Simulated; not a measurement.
Problem. The mean radii <r> (bohr) of the occupied orbitals of an atom or ion are listed with their occupations. All-electron calculation, Dirac Kohn-Sham, BLYP, spin-unpolarised, spherical densities, finite nucleus; Fermi nuclear charge, rms radius of each element as measured or else 0.836 A^(1/3) + 0.57 fm. Program: a radial shooting solver on a logarithmic mesh with Libxc functionals.

orbital  occ.      <r>
1s1/2       2  0.01106
2s1/2       2  0.04547
2p1/2       2  0.03591
2p3/2       4  0.04808
3s1/2       2   0.1193
3p1/2       2   0.1109
3p3/2       4   0.1325
3d3/2       4   0.1133
3d5/2       6   0.1194
4s1/2       2   0.2542
4p1/2       2   0.2500
4p3/2       4   0.2886
4d3/2       4   0.2796
4d5/2       6   0.2900
4f5/2       6   0.2676
4f7/2       7   0.2724
5s1/2       2   0.4803
5p1/2       2   0.4853
5p3/2       3   0.5418

Name the element and its charge.

Solution. Z = 105, dubnium, charge +39: Db39+ in [Kr] 4d10 4f(5/2: 6, 7/2: 7) 5s2 5p(1/2: 2, 3/2: 3). The 1s radius gives Z: for a bare nucleus <r> = (2 gamma + 1)/(2Z) with gamma = sqrt(1 - (Z/c)^2), 0.01088 bohr for Z = 105, and screening makes it slightly larger (0.01106 here). The occupations add up to 66, and the charge is Z minus that.

Timing: the calculation behind this took 0.17 s (wall time) on one thread (processor not recorded).
